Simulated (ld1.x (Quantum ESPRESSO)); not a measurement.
PBEsol PAW dataset for gold (Au), scalar-relativistic all-electron reference.

Input for ld1.x (Quantum ESPRESSO) 7.5:

```
&input
   title='Au', zed=79., rel=1, dft='PBESOL', iswitch=3,
   config='[Xe] 4f14 5d10 6s1 6p0',
   nld=3, rlderiv=3.15, eminld=-3.0, emaxld=5.0, deld=0.02
 /
 &inputp
   pseudotype=3, lpaw=.true., tm=.true., lloc=-1, rcloc=1.75,
   nlcc=.true., rcore=1.00,
   which_augfun='BG', rmatch_augfun=0.90,
   file_pseudopw='Au.UPF', file_wfcaegen='ae.wfc', file_wfcncgen='nc.wfc', file_beta='beta', file_chi='chi', file_wfcusgen='us.wfc'
 /
6
6S  1  0   1.00   0.00  1.40  1.80  0.0
6S  1  0   0.00   0.65  1.40  1.80  0.0
6P  2  1   0.00   0.00  2.15  2.90  0.0
6P  2  1   0.00   0.95  2.15  2.90  0.0
5D  3  2  10.00   0.00  1.25  1.40  0.0
5D  3  2   0.00   2.65  1.25  1.40  0.0
 &test
   configts(1)='5d10 6s1 6p0'
 /
```

Command:

```bash
ld1.x < Au.in > Au.out
```

Output (shortened: banner, matrices, multipoles, cross overlaps and the repeated all-electron block are left out):

```
[... start of the log left out ...]
     [... 1 repeated lines left out ...]
     WARNING: using Bloechl style augmentation functions is not a good idea, as analytical overlap are not implemented in pwscf: use BESSEL or GAUSS instead.
     [... 1 repeated lines left out ...]
     WARNING: using Bloechl style augmentation functions is not a good idea, as analytical overlap are not implemented in pwscf: use BESSEL or GAUSS instead.
     [... 1 repeated lines left out ...]
     WARNING: using Bloechl style augmentation functions is not a good idea, as analytical overlap are not implemented in pwscf: use BESSEL or GAUSS instead.
     [... 1 repeated lines left out ...]
     WARNING: using Bloechl style augmentation functions is not a good idea, as analytical overlap are not implemented in pwscf: use BESSEL or GAUSS instead.
     [... 1 repeated lines left out ...]
     WARNING: using Bloechl style augmentation functions is not a good idea, as analytical overlap are not implemented in pwscf: use BESSEL or GAUSS instead.
     [... 1 repeated lines left out ...]
     WARNING: using Bloechl style augmentation functions is not a good idea, as analytical overlap are not implemented in pwscf: use BESSEL or GAUSS instead.
     [... 1 repeated lines left out ...]
     WARNING: using Bloechl style augmentation functions is not a good idea, as analytical overlap are not implemented in pwscf: use BESSEL or GAUSS instead.
     [... 1 repeated lines left out ...]
     WARNING: using Bloechl style augmentation functions is not a good idea, as analytical overlap are not implemented in pwscf: use BESSEL or GAUSS instead.
     [... 1 repeated lines left out ...]
     WARNING: using Bloechl style augmentation functions is not a good idea, as analytical overlap are not implemented in pwscf: use BESSEL or GAUSS instead.
     [... 1 repeated lines left out ...]
     WARNING: using Bloechl style augmentation functions is not a good idea, as analytical overlap are not implemented in pwscf: use BESSEL or GAUSS instead.
     [... 1 repeated lines left out ...]
     WARNING: using Bloechl style augmentation functions is not a good idea, as analytical overlap are not implemented in pwscf: use BESSEL or GAUSS instead.
     [... 1 repeated lines left out ...]
     WARNING: using Bloechl style augmentation functions is not a good idea, as analytical overlap are not implemented in pwscf: use BESSEL or GAUSS instead.
     [... 1 repeated lines left out ...]
     WARNING: using Bloechl style augmentation functions is not a good idea, as analytical overlap are not implemented in pwscf: use BESSEL or GAUSS instead.
     [... 1 repeated lines left out ...]
     WARNING: using Bloechl style augmentation functions is not a good idea, as analytical overlap are not implemented in pwscf: use BESSEL or GAUSS instead.
     Gaussians generated with zeta:    37.345679

 %%%%%%%%%%%%%%%%%%%%%%%%%%%%%%%%%%%%%%%%%%%%%%%%%%%%%%%%%%%%%%%%%%%%%%%%%%%%%%
     Error in routine new_paw_hamiltonian (1):
     negative rho
 %%%%%%%%%%%%%%%%%%%%%%%%%%%%%%%%%%%%%%%%%%%%%%%%%%%%%%%%%%%%%%%%%%%%%%%%%%%%%%

     stopping ...
```

The run stopped because the spherical valence density built from the smooth waves and the augmentation charge turned negative at some radius.

The run took about 0.4 s on one core of a shared server CPU.
